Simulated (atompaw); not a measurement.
# PBEsol PAW (atompaw) dataset for Mn, scalar-relativistic all-electron reference.

The input file (atompaw 4.2.0.5):

```
Mn 25
GGA-PBESOL scalarrelativistic loggrid 1500 logderivrange -8 5 326
4 4 3 0 0 0
4 0 1.5
4 1 0
3 2 5.5
0 0 0
c
c
v
v
c
v
v
v
2
2.30 1.70 2.00 2.15
n
n
y
0.1
n
bloechl gaussian
3 0 troulliermartins
PWSCFOUT
UPFDX 0.0125d0 UPFXMIN -7.d0 UPFZMESH 25.d0
END
```

Command:

```bash
atompaw < Mn.input > Mn.log
```

The program printed (summary file):

```
Completed calculations for Mn (AE)

 Exchange-correlation type: GGA, Perdew-Burke-Ernzerhof modified (PBEsol)

 Radial integration grid is logarithmic
 r0 =   3.3078265E-04 h =   8.2695663E-03   n =      1500 rmax =   8.0000000E+01

 Scalar relativistic calculation

 AEatom converged in  47 iterations
   nz     =  25.00
   delta  =       9.488434346466E-17

 All Electron Orbital energies:
  n  l      occupancy      energy
  1  0      2.0000000E+00 -4.7188431E+02
  2  0      2.0000000E+00 -5.4423016E+01
  3  0      2.0000000E+00 -6.1232285E+00
  4  0      1.5000000E+00 -3.3795609E-01
  2  1      6.0000000E+00 -4.6094316E+01
  3  1      6.0000000E+00 -3.8386752E+00
  4  1      0.0000000E+00 -8.0663027E-02
  3  2      5.5000000E+00 -3.6122835E-01

 Total energy
   Total                    :    -2314.36526661154085

 ---
 Completed calculations for Mn (SC)

 Exchange-correlation type: GGA, Perdew-Burke-Ernzerhof modified (PBEsol)

 Radial integration grid is logarithmic
 r0 =   3.3078265E-04 h =   8.2695663E-03   n =      1500 rmax =   8.0000000E+01

 Scalar relativistic calculation

 SCatom converged in   1 iterations
   nz     =  25.00
   delta  =       5.134236320256E-18

 Valence Electron Orbital energies:
  n  l      occupancy      energy
   3  0      2.0000000E+00 -6.1232285E+00
   4  0      1.5000000E+00 -3.3795609E-01
   3  1      6.0000000E+00 -3.8386752E+00
   4  1      0.0000000E+00 -8.0663027E-02
   3  2      5.5000000E+00 -3.6122835E-01

 Total energy
   Total                    :    -2314.36526661152948
   Valence                  :     -283.57882337051547

 PAW parameters:
       lmax =            2
         rc =    2.3030704945618932
        irc =         1071
   rc_shape =    1.7099925937133740
    rc_vloc =    2.0009837288953629
    rc_core =    2.1556167488576206
   Vloc: Norm-conserving Troullier-Martins with l= 3;e=   0.0000E+00
   Projector type: Bloechl + Gram-Schmidt ortho.
   Gaussian compensation charge shape with gausstol =   1.0000E-04

 Number of basis functions     6
 No.   n  nodes  l      Energy         Cp coeff         Occ
  1    3    2    0   -0.6123228E+01  0.1076188E+01  0.2000000E+01
  2    4    3    0   -0.3379561E+00 -0.9648221E+00  0.1500000E+01
  3    3    1    1   -0.3838675E+01  0.4541812E+01  0.6000000E+01
  4    4    2    1   -0.8066303E-01  0.5782591E+01  0.0000000E+00
  5    3    0    2   -0.3612284E+00  0.5597237E+01  0.5500000E+01
  6  999    1    2    0.1000000E+00  0.7171309E+01  0.0000000E+00

 Eigenvalues of overlap operator (in the basis of projectors):
    1        9.12716718E-02
    2        8.85721400E-01
    3        3.06354846E+00
    4        5.27525270E+00
    5        1.01382517E+01
    6        2.10011862E+01

 Orbital leakage outside PAW augmentation regions
   orb  is_core?  %out_of_sphere
   1 0    T           0.00
   2 0    T           0.00
   3 0    F           0.11
   4 0    F          74.90
   2 1    T           0.00
   3 1    F           0.41
   4 1    F          92.37
   3 2    F          10.46

 Summary of PAW energies
   Total valence energy     :   -283.57882217535098
   Smooth energy            :     69.12491601137199
   One center               :   -352.70373818672300
   Smooth kinetic           :     39.71377458664950
   Vloc energy              :      7.23006502005300
   Smooth exch-corr         :    -11.18423071597609
   One-center xc            :    -90.54745936813782
```

The run took about 6.8 s on one core of a shared server CPU.
